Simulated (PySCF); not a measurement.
Potential energy of GeAt along the bond

Set-up: basis Ge def2-SVP, At def2-SVP with ECP60; scalar-relativistic core potentials; PySCF 2.14. Energies in eV from Ge + At in their ground configurations at the same level. State: ²Π (doublet), unpaired electrons π ↑.

All columns are PBE. A positive dipole means Ge(−)At(+).

| R (Å) | E (eV) | μ (D) | Mulliken charge on Ge (basis-dependent) | HOMO (eV) | LUMO (eV) | Mayer bond order | ⟨S²⟩ |
| --- | --- | --- | --- | --- | --- | --- | --- |
| 2.264 | -2.040 | 1.00 | -0.06 | -3.48 | -3.40 | 1.54 | 0.75 |
| 2.370 | -2.633 | 0.53 | 0.01 | -3.65 | -3.56 | 1.48 | 0.75 |
| 2.475 | -2.959 | 0.04 | 0.06 | -3.81 | -3.72 | 1.43 | 0.75 |
| 2.554 | -3.079 | -0.32 | 0.09 | -3.93 | -3.83 | 1.40 | 0.75 |
| 2.633 | -3.120 | -0.67 | 0.12 | -4.04 | -3.94 | 1.37 | 0.75 |
| 2.712 | -3.103 | -1.02 | 0.14 | -4.16 | -4.05 | 1.34 | 0.75 |
| 2.817 | -3.015 | -1.48 | 0.17 | -4.30 | -4.19 | 1.31 | 0.76 |
| 2.949 | -2.838 | -2.02 | 0.19 | -4.46 | -4.35 | 1.27 | 0.76 |
| 3.107 | -2.571 | -2.63 | 0.22 | -4.64 | -4.53 | 1.23 | 0.76 |
| 3.318 | -2.187 | -3.36 | 0.24 | -4.84 | -4.74 | 1.19 | 0.78 |

A fit through these points gives, at Re = 2.646 Å, μ = -0.73 D and dμ/dR = -4.47 D/Å; the reduced mass is 54.67 u.

**Question.** How strong is the fundamental in the double-harmonic approximation, I = 42.26·(dμ/dR)²/μred km/mol?

**Answer.** I = 42.26·(-4.47)²/54.67 = 15.4 km/mol at PBE.

These are scalar-relativistic numbers at best; spin–orbit coupling would shift them, the dissociation energy most. The state is the lowest determinant that a PBE0 search found; another state may lie lower at other levels.
